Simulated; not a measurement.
Sg15+, 91 electrons, occupied as [Rn] 5f5.

Calculated with a radial shooting solver on a logarithmic mesh with Libxc functionals: Dirac Kohn-Sham, PBE, spin-unpolarised, spherical densities, finite nucleus; open shells fill j = l - 1/2 first; Fermi nuclear charge, rms radius 5.97 fm (estimated from 0.836 A^(1/3) + 0.57 fm).

Energy parts (eV):
| part | energy |
|---|---|
| total | -1106714.61 |
| kinetic | 1493834.06 |
| electron-nucleus | -2956001.52 |
| Hartree | 372178.73 |
| exchange-correlation | -16725.88 |

Orbitals (lengths in bohr, moments of r in powers of bohr):
orbital  occ.  eigenvalue (eV)       <r^4>  small-component weight
1s1/2       2        -165439.6   8.828e-08                1.79e-01
2s1/2       2        -32999.95  0.00001101                4.35e-02
2p1/2       2        -32067.84   5.926e-06                4.40e-02
2p3/2       4        -24098.78  0.00001510                3.45e-02
3s1/2       2        -8941.538   0.0003930                1.52e-02
3p1/2       2        -8495.870   0.0003217                1.53e-02
3p3/2       4        -6593.312   0.0006317                1.25e-02
3d3/2       4        -5895.121   0.0003851                1.24e-02
3d5/2       6        -5548.401   0.0004602                1.17e-02
4s1/2       2        -2702.326    0.007463                5.84e-03
4p1/2       2        -2489.269    0.007290                5.76e-03
4p3/2       4        -1957.971     0.01309                4.68e-03
4d3/2       4        -1624.547     0.01267                4.45e-03
4d5/2       6        -1533.852     0.01468                4.22e-03
4f5/2       6        -1095.872     0.01258                3.88e-03
4f7/2       8        -1069.746     0.01347                3.78e-03
5s1/2       2        -893.2467      0.1096                2.17e-03
5p1/2       2        -800.6480      0.1212                2.07e-03
5p3/2       4        -650.6239      0.2100                1.67e-03
5d3/2       4        -513.2100      0.2750                1.46e-03
5d5/2       6        -490.1505      0.3153                1.38e-03
6s1/2       2        -360.9627       1.419                7.66e-04
5f5/2       5        -326.8018      0.5574                1.05e-03
6p1/2       2        -324.6620       1.723                7.05e-04
5f7/2       0        -321.6543      0.5914                1.02e-03
6p3/2       4        -282.2283       2.792                5.80e-04

The highest occupied level is 6p3/2 at -282.23 eV. The configuration is held as typed, so some empty levels lie below it. For comparison, the ionisation energy in NIST's Atomic Spectra Database is 339 eV (theoretical). In exact Kohn-Sham theory the highest level is minus the ionisation energy, but local and semilocal functionals leave it too shallow, through self-interaction and a potential that decays too fast; potentials with the right tail come closer. The density falls to 0.001 e/bohr^3 at r = 2.28 bohr.

Beside tabulated values, note that spin-unpolarised runs miss the spin-polarisation part of the exchange energy of open shells.

Cost: the run behind this needed 0.25 s of wall time on one thread (processor not recorded).
